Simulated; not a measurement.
Reactions of GeH6O2Si (`O[SiH2][GeH2][OH]`).

Gas-phase electronic energies from the program, PBE0-D4/def2-TZVP geometries. CCSD(T)/CBS adds triple-zeta CCSD(T) − MP2 to the extrapolated MP2 energy (def2 sets, frozen cores). DFT in def2-TZVPP. B3LYP here is the variant with VWN-RPA as its local correlation; programs differ in this. def2 core potentials past Kr. For Ge, Se, Te outer-core shells are correlated without core-valence functions, which leaves a few kJ/mol of doubt a bond. Scalar relativity is left out up to krypton. Each species was taken in one conformer, which may not be the lowest.

```json
{"reaction": "`O[SiH2][GeH2][OH]` + `CN[SiH2]O` → `CN([SiH2]O)[SiH2]O` + `[OH][GeH3]`", "CCSD(T)/CBS(def2) (eV)": "?"}
{"reaction": "`O[SiH2][GeH2][OH]` + `C[Te][SiH](O)F` → `C[Te][SiH2]O` + `[OH][GeH2][SiH](O)F`", "CCSD(T)/CBS(def2) (eV)": "0.00"}
{"reaction": "`O[SiH2][GeH2][OH]` + `O[SiH](O)S` → `O[SiH2]S[SiH](O)O` + `[OH][GeH3]`", "CCSD(T)/CBS(def2) (eV)": "-0.83"}
{"reaction": "`O[SiH2][GeH2][OH]` → `[OH][GeH]([OH])[SiH3]`", "CCSD(T)/CBS(def2) (eV)": "?"}
{"reaction": "`O[SiH2][GeH2][OH]` + `C=CC=CC=N` → `C=C[SiH](O)[GeH2][OH]` + `C=CC=N`", "CCSD(T)/CBS(def2) (eV)": "-0.04"}
{"reaction": "`O[SiH2][GeH2][OH]` + `OC(F)F` → `O[SiH2]C(O)(F)F` + `[OH][GeH3]`", "CCSD(T)/CBS(def2) (eV)": "0.32"}
{"reaction": "`O[SiH2][GeH2][OH]` + `C[SiH2][O][GeH3]` → `O[SiH2][O][GeH3]` + `C[SiH2][GeH2][OH]`", "CCSD(T)/CBS(def2) (eV)": "-0.30"}
{"reaction": "`O[SiH2][GeH2][OH]` + `[NH2][AlH][SeH]` → `[OH][GeH2][SeH]` + `[NH2][AlH][SiH2]O`", "CCSD(T)/CBS(def2) (eV)": "?"}
{"reaction": "`O[SiH2][GeH2][OH]` + `C=[Se]` → `[OH][GeH2][SiH3]` + `OC=[Se]`", "CCSD(T)/CBS(def2) (eV)": "1.12"}
{"reaction": "`O[SiH2][GeH2][OH]` + `NC[SiH](Cl)Cl` → `[OH][GeH2][SiH](O)Cl` + `NC[SiH2]Cl`", "CCSD(T)/CBS(def2) (eV)": "-0.16"}
```

**Question.** Fill in the missing values. (Best estimate.)

**Answer.** The calculation gave: `O[SiH2][GeH2][OH]` + `CN[SiH2]O` → `CN([SiH2]O)[SiH2]O` + `[OH][GeH3]`: -0.70 eV; `O[SiH2][GeH2][OH]` → `[OH][GeH]([OH])[SiH3]`: +0.39 eV; `O[SiH2][GeH2][OH]` + `[NH2][AlH][SeH]` → `[OH][GeH2][SeH]` + `[NH2][AlH][SiH2]O`: +0.73 eV.

Largest T1 diagnostic: 0.017, for `OC=[Se]`.

Wall-clock times of runs on species here (4 to 15 atoms): PBE0-D4/def2-TZVPP single point (27 runs), 0.4 to 11 s each on 2 to 4 threads, plus one NVIDIA H100 GPU for 3 of the runs; PBE0-D4/def2-TZVP relaxation (27 runs), 2.2 s to 4 min each on 2 to 4 threads, plus one NVIDIA H100 GPU for 3 of the runs; CCSD(T)/def2-TZVPP single point (27 runs), 2.5 s to 5.7 min each on 2 to 4 threads, plus one NVIDIA H100 GPU for 3 of the runs; PBE0-D4/def2-TZVP vibrational analysis (20 runs), 11 s to 5.6 min each on 2 to 4 threads. They ran on various AMD EPYC, Arm Neoverse and Intel Xeon processors (where recorded). Some hosts and some GPUs were shared, and the program was a development build.
